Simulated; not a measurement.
Reaction (cleavage of the Ga–Si bond): `[CH3][Ga]([F])[SiH3]` + `CCO` → `CC[O][Ga]([CH3])[F]` + SiH₄

Computed with an electronic-structure code on PBE0-D4/def2-TZVP structures; ΔE is electronic, products minus reactants. CCSD(T)/CBS adds triple-zeta CCSD(T) − MP2 to the extrapolated MP2 energy (def2 sets, frozen cores). This one scheme is used for every species. Functionals use def2-TZVPP. For Ga outer-core shells are correlated without core-valence functions, which leaves a few kJ/mol of doubt a bond. Scalar relativity is left out up to krypton. One conformer a species, not always the lowest.

**Question.** Is it downhill or uphill in electronic energy at CCSD(T)/CBS, and by how much? (Estimate.)

**Answer.** The program gave: Downhill: ΔE = -50.7 kJ/mol.

**Question.** What do these levels give: PBE-D4, r2SCAN-D4, ωB97X-V, ωB97M-V, B2PLYP, PBE0, HF/def2-TZVPP, MP2/def2-TZVPP, CCSD/def2-TZVPP, CCSD(T)/def2-TZVPP, MP2/CBS(def2), CCSD/CBS(def2)? (An estimate is asked.)

**Answer.** Computed: PBE-D4 -33.5, r2SCAN-D4 -47.1, ωB97X-V -50.4, ωB97M-V -48.1, B2PLYP -53.6, PBE0 -32.7, HF/def2-TZVPP -59.5, MP2/def2-TZVPP -62.7, CCSD/def2-TZVPP -55.1, CCSD(T)/def2-TZVPP -55.9, MP2/CBS(def2) -57.5, CCSD/CBS(def2) -49.9 kJ/mol.

Largest T1 diagnostic among the species: 0.014.

The D4 term adds −4.5 kJ/mol with B3LYP and −2.5 kJ/mol with PBE0; it sums over pairs of atoms, weighted by their polarisabilities, and B3LYP, whose exchange is more repulsive, gets the larger term.

B3LYP here is the variant with VWN-RPA as its local correlation; programs differ in this.

Wall times of runs on species here (5 to 14 atoms): PBE0-D4/def2-TZVPP single point (4 runs), 0.45 to 3.2 s each on 2 to 4 threads, plus one NVIDIA H100 GPU for one of the runs; PBE0-D4/def2-TZVP vibrational analysis (3 runs), 9 s to 2.2 min each on 2 to 4 threads. The processor was AMD EPYC 7R13 (where recorded). Some hosts and some GPUs were shared, so the times are rough. The program was a development build.
